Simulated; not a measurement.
Someone meant to run the program with MP2/STO-3G on C₂H₂F₃O₂ (SMILES OC(=[OH+])C(F)(F)F), charge +1, singlet, at a GFN2-xTB geometry.

The program was given this input:
Input:
```yaml
crystal:
  periodic: [false, false, false]
  atoms:
    - {symbol: O, position_ang: [1.60853260, -0.88459897, 0.02028416]}
    - {symbol: C, position_ang: [0.90805593, 0.14957858, -0.08119017]}
    - {symbol: O, position_ang: [1.25456321, 1.33780754, -0.27055162]}
    - {symbol: C, position_ang: [-0.66666345, -0.09815298, 0.05643252]}
    - {symbol: F, position_ang: [-1.30533713, 1.03736901, -0.08535804]}
    - {symbol: F, position_ang: [-0.89868137, -0.60744521, 1.24860373]}
    - {symbol: F, position_ang: [-1.03378219, -0.94934942, -0.87846494]}
    - {symbol: H, position_ang: [2.59287415, -0.88028630, -0.04247575]}
    - {symbol: H, position_ang: [2.19421086, 1.62089485, -0.36986561]}
basis:
  gaussian:
    orbitals: STO-3G
total_charge: 1
magnetization: {spin_polarized: false}
correlation: {method: mp2}
accuracy: tight
```

What the program printed (banner, timings and long lists left out):

```
Error: YAML parse error: error: line 19 column 1: unknown variant `tight`, expected one of low, medium, high
  --> <input>:19:1
   |
17 | magnetization: {spin_polarized: false}
18 | correlation: {method: mp2}
19 | accuracy: tight
   | ^ unknown variant `tight`, expected one of low, medium, high
```

**Question.** Why isn't this the intended calculation, and what should change?

**Answer.** accuracy has a value that isn't offered. The program stops before any SCF cycle: `Error: YAML parse error: error: line 19 column 1: unknown variant 'tight', expected one of low, medium, high`. Mend: low, medium or high.
```diff
 correlation: {method: mp2}
-accuracy: tight
```
The mended run converges to -517.77140 Eh.
